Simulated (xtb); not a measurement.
xtb input:

```bash
xtb mol.xyz --gfn 1 --sp --chrg 1 --uhf 0
```
mol.xyz:
```
2

Sn    -0.00000000    -0.00000000    -0.99765710
Br     0.00000000     0.00000000     1.42522443
```

Question: Predict the final energy.

Answer: -5.93163 Eh (GFN1-xTB).
